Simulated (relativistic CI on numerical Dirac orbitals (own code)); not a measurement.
# One change at a time: Rf

Base calculation: Dirac-Coulomb-Breit CI, KLI orbitals optimised for each configuration, model QED, valence Slater integrals scaled by 0.85, P86 correlation energy added to each configuration.

Configuration list (outside the closed core [Rn] 5f14): 6d2 7s2, 6d 7s2 7p, 6d2 7s 7p, 6d 7s2 8s, 6d4, 6d3 7s, 6d2 7s 7d, 6d 7s2 9s, 6d 7s2 8p, 6d 7s2 7d, 6d 7s2 6f, 6d 7s2 9p, 6d 7s2 8d, 6d 7s2 10s, 6d 7s2 7f, 6d 7s2 10p, 6d 7s2 5g, 6d 7s2 9d, 6d 7s2 10d, 7s2 7p 7d, 6d3 7p, 6d2 7s 8s, 7s2 7p2, 7s 7p3, 7s 7p2 7d, 6d2 7p2, 6d 7p3, 6d 7p2 8s, 6d 7p2 9s, 6d 7s 7p2, 7s 7p2 8s, 6d 7p2 7d, 7s 7p2 9s, 7s2 7d2, 7s 7p 7d2, 7s 7d3. Double excitations out of closed p, d and f shells are left out; levels of such configurations are missing from the list, as are those of other unlisted configurations, and high levels can miss mixing partners. These lack a partner that the ground configuration has and come out too high: 6d 7s2 8p, 6d 7s2 6f, 6d 7s2 9p, 6d 7s2 8d, 6d 7s2 10s.

The lowest level and the first level of each name with at least 55 % of one term (blank where a level has no safe partner in the second run):

| Level | Base (cm⁻¹) | Shift (cm⁻¹) |
| --- | --- | --- |
| 6d2 7s2 3F_2 | 0.0 | 0.0 |
| 6d 7s2 7p 3F°_2 | 435.7 | -615.7 |
| 6d2 7s2 3F_3 | 3441.4 | +134.1 |
| 6d2 7s2 3P_0 | 3910.6 | +280.9 |
| 6d2 7s2 3F_4 | 6444.8 | +329.9 |
| 6d2 7s2 3P_1 | 6449.4 | +259.0 |
| 6d 7s2 7p 3D°_1 | 6900.8 | +324.5 |
| 6d 7s2 7p 3F°_3 | 8258.1 | -306.3 |
| 6d 7s2 7p 3D°_2 | 11807.7 | -89.7 |
| 6d2 7s2 1G_4 | 12087.1 | +1208.1 |
| 6d 7s2 7p 3P°_1 | 14030.9 | +447.0 |
| 6d 7s2 7p 3P°_0 | 14215.8 | +480.5 |
| 6d 7s2 7p 3D°_3 | 15533.9 | +388.1 |
| 6d 7s2 7p 3F°_4 | 16526.0 | -153.2 |
| 6d3 7s 5F_1 | 19785.8 | -678.4 |
| 6d2 7s 7p 5G°_3 | 19993.1 | -679.1 |
| 6d3 7s 5F_2 | 20916.3 | -544.8 |
| 6d 7s2 7p 1F°_3 | 22027.0 | +1424.4 |
| 6d3 7s 5F_3 | 22537.5 | -380.2 |
| 6d2 7s 7p 5G°_4 | 23196.8 | -665.5 |
| 7s2 7p2 3P_1 | 24158.4 | -291.2 |
| 6d3 7s 5F_4 | 24275.5 | -209.9 |

Correlation outside the listed configurations is missing or only estimated: errors of thousands of cm⁻¹ between configurations and terms are usual at this charge. Rates and lifetimes follow the computed energies and can be off by large factors. The fine structure of a lone outer electron comes out too small, for d and f at times inverted, and misplaced configurations move strength between like terms.

One thing was changed in a second run, which moved the levels as shown. Which?
A. configuration mixing switched off
B. QED terms removed
C. self-excluded LDA correlation estimate
D. Slater integrals left unscaled
E. Breit term removed

D. Slater integrals left unscaled. Scaling acts on the splittings between terms and on the mixing, and leaves the fine structure of pure LS terms nearly alone; in jj coupling it moves the levels of one term differently.

LS names give the leading component of a level, which can be under half, so a name can repeat, a term be missing and a line seem to break the LS rules.

Run times: two timed runs behind this took 12 s of wall time each, on one thread of Intel Xeon Platinum 8488C (Sapphire Rapids). The hosts were shared with other jobs, which can slow a run.
